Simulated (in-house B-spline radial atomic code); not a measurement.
Atomic self-consistent-field run: Bh³⁷⁺. Method: scalar-relativistic (X2C) BLYP, spin-polarised, spherical fractional occupations, Fermi nucleus of rms radius 5.97332 fm. Calculated with a radial B-spline atomic code at the basis-set limit.

Command:
```bash
python run_scf.py task.json out
```
Settings (nuclear radius in fm, mass in u):
```
Z                107
configuration    [Xe] 4f14 5d2
hamiltonian      x2c
method           b88,lyp
spin_polarised   True
nucleus          fermi
rms_radius       5.97332
atomic_mass      270.13337
speed_of_light   137.035999084
```

Output (hartree, bohr):
```
 radial grid: 59 intervals, B-splines of order 8, outer radius 3.8462 bohr

 iter        energy (Eh)    residual
    1      -40647.133841    8.53e+00
    2      -40869.057136    3.53e+00
    3      -40911.229042    1.02e+00
    4      -40915.427323    3.20e-01
    5      -40915.742821    1.29e-01
    6      -40915.820465    4.84e-03
    7      -40915.820498    3.99e-05
    8      -40915.820498    3.06e-06
    9      -40915.820498    4.59e-08

 total energy                    -40915.82050
 kinetic                           55977.2894
 electron-nucleus                -107836.8316
 Hartree                           11548.3725
 exchange-correlation               -604.6509

 orbital      occ     eigenvalue          <r>       <r^2>       <1/r>       r_max
 1s up      1.000     -6251.9926   0.00965407 0.000140002     204.217    0.004792
 1s down    1.000     -6251.9924   0.00965406 0.000140001     204.217    0.004792
 2s up      1.000     -1279.9051    0.0436097  0.00233438     50.4502      0.0372
 2s down    1.000     -1279.8717    0.0436092  0.00233434     50.4511      0.0372
 2p up      3.000     -1016.2850    0.0429674  0.00229063     30.6986     0.03272
 2p down    3.000     -1016.2547    0.0429668  0.00229057     30.6991     0.03272
 3s up      1.000      -371.1304     0.115501   0.0154549     17.1494      0.1078
 3s down    1.000      -371.1152       0.1155   0.0154545     17.1492      0.1078
 3p up      3.000      -299.9466      0.12274   0.0176239     12.0295      0.1136
 3p down    3.000      -299.9306     0.122737   0.0176229     12.0296      0.1136
 3d up      5.000      -246.9053     0.114188   0.0152313     10.4855     0.09433
 3d down    5.000      -246.8793     0.114189   0.0152315     10.4852     0.09433
 4s up      1.000      -133.7711        0.247   0.0690873     7.16178      0.2383
 4s down    1.000      -133.7400     0.247008   0.0690881     7.16071      0.2383
 4p up      3.000      -110.2945     0.270742   0.0833959     5.43253      0.2602
 4p down    3.000      -110.2655     0.270713     0.08337      5.4324      0.2603
 4d up      5.000       -90.2371     0.280238   0.0902146     4.75956      0.2638
 4d down    5.000       -90.2023      0.28016   0.0901514     4.76026      0.2639
 5s up      1.000       -62.4230     0.471739     0.24843     3.41134      0.4673
 5s down    1.000       -62.2798     0.471126    0.247847     3.41954      0.4668
 5p up      3.000       -53.7918     0.519694    0.302196      2.7585      0.5166
 5p down    3.000       -53.6232     0.519234    0.301753     2.76286       0.516
 4f up      7.000       -72.0477     0.265432   0.0809619     4.39964      0.2218
 4f down    7.000       -72.0131     0.265301   0.0808621     4.40101      0.2218
 5d up      2.000       -45.7400     0.559548    0.352415     2.43931      0.5552
```

Run time, properties included: 0.23 s on 1 thread of Arm Neoverse V2, on a shared host.

One-electron X2C: radii and densities carry no picture-change correction, so inner-shell <1/r> comes out high (for 1s by about 2 % at Z = 33, 5 % at 54, 10 % at 75, 30 % at 118) and <r> low.
